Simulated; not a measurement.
Values are calculated unless marked as measured or tabulated.
All-electron atom: U2+ in [Rn] 5f4. Level of theory: non-relativistic Kohn-Sham, revPBE, spin-unpolarised, spherical densities, point nucleus; relativity is left out, which matters for an element this heavy (a radial shooting solver on a logarithmic mesh with Libxc functionals).

Local quantities along the radius. ELF = 1/(1 + alpha^2) is the electron localisation function; alpha = (tau - tau_W)/tau_unif compares the Pauli kinetic energy density with that of the uniform gas.

r (bohr),ELF,alpha
0.0005477,0.999,0.02303
0.0006427,0.999,0.02358
0.0007543,0.999,0.02423
0.0008851,0.999,0.02503
0.001039,0.999,0.02600
0.001219,0.999,0.02719
0.00143,0.999,0.02865
0.001679,0.999,0.03046
0.001954,0.999,0.03262
0.002293,0.999,0.03549
0.002691,0.998,0.03919
0.003158,0.998,0.04403
0.003706,0.997,0.05048
0.004349,0.997,0.05926
0.005104,0.995,0.07152
0.005989,0.992,0.08911
0.007029,0.987,0.1151
0.008248,0.977,0.1549
0.009679,0.955,0.2174
0.01136,0.908,0.3181
0.01333,0.813,0.4802
0.01564,0.653,0.7282
0.01836,0.474,1.053
0.02154,0.357,1.341
0.02508,0.337,1.402
0.02943,0.409,1.201
0.03454,0.545,0.9143
0.04053,0.663,0.7124
0.04756,0.708,0.6422
0.05581,0.664,0.7114
0.06549,0.536,0.9299
0.07686,0.409,1.203
0.09019,0.397,1.232
0.1058,0.515,0.9714
0.1242,0.646,0.7404
0.1458,0.666,0.7076
0.1711,0.528,0.9464
0.2007,0.345,1.377
0.2356,0.372,1.300
0.2764,0.582,0.8476
0.3218,0.714,0.6327
0.3777,0.695,0.6624
0.4432,0.487,1.027
0.5201,0.267,1.655
0.6103,0.362,1.328
0.7162,0.637,0.7552
0.8405,0.694,0.6634
0.9863,0.546,0.9111
1.157,0.345,1.378
1.358,0.320,1.456
1.594,0.487,1.026
1.871,0.649,0.7361
2.195,0.668,0.7042
2.576,0.546,0.9111
3.023,0.302,1.521
3.547,0.090,3.182
4.13,0.016,7.930
4.846,0.001,26.47
5.687,0.000,113.5
6.674,0.000,593.1

On this mesh the ELF has minima near r = 0.025, 0.090, 0.20, 0.52, 1.4 bohr, which separate the shells, and maxima near 0.048 (0.71), 0.15 (0.67), 0.32 (0.71), 0.84 (0.69), 2.2 (0.67).

Timing: the calculation behind this took 0.15 s of wall time on one thread (processor not recorded).
